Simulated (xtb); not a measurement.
H4P2, triplet, geometry from GFN2-xTB (a higher spin typed on purpose: for a closed-shell molecule this is an excited state), atoms displaced at random by about 0.06 Å a coordinate; GFN2-xTB in xtb.

A correct input:

Here is a job for xtb.
```
$ xtb mol.xyz --gfn 2 --chrg 0 --uhf 2 --opt --json

# file mol.xyz
6

P     -1.23034232    -0.18310756     0.29477096
P      1.17815663     0.22185890    -0.22292114
H     -1.63200361     1.07224768    -0.19351220
H     -1.41939365    -0.84860467    -0.83154016
H      1.51707481    -0.79726944     0.48171359
H      2.46313360     0.40740332    -0.77467069
```

It converges to -6.96143 Eh.

Edit:
```diff
-$ xtb mol.xyz --gfn 2 --chrg 0 --uhf 2 --opt --json
+$ xtb mol.xyz --gfn 2 --chrg 0 --uhf 2 --opt --optimise --json
```

Predict the outcome of the edited job.

An option is misspelt. The program ignores the option; the run is otherwise unchanged.

Edit:
```diff
-$ xtb mol.xyz --gfn 2 --chrg 0 --uhf 2 --opt --json
+$ xtb mol.xyz --gfn 3 --chrg 0 --uhf 2 --opt --json
```

What does the program do after this edit?

--gfn 3 names no method. The program accepts it and gives the same energy as the correct input, -6.96143 Eh, so here the slip does no harm.

Edit:
```diff
-$ xtb mol.xyz --gfn 2 --chrg 0 --uhf 2 --opt --json
+$ xtb mol.xyz --gfn 2 --chrg 0 --uhf 2 --opt --cycles 2 --json
```

What happens when this is run?

--cycles 2 stops the optimiser early. The run doesn't converge: `*** FAILED TO CONVERGE GEOMETRY OPTIMIZATION IN 2 ITERATIONS ***`.
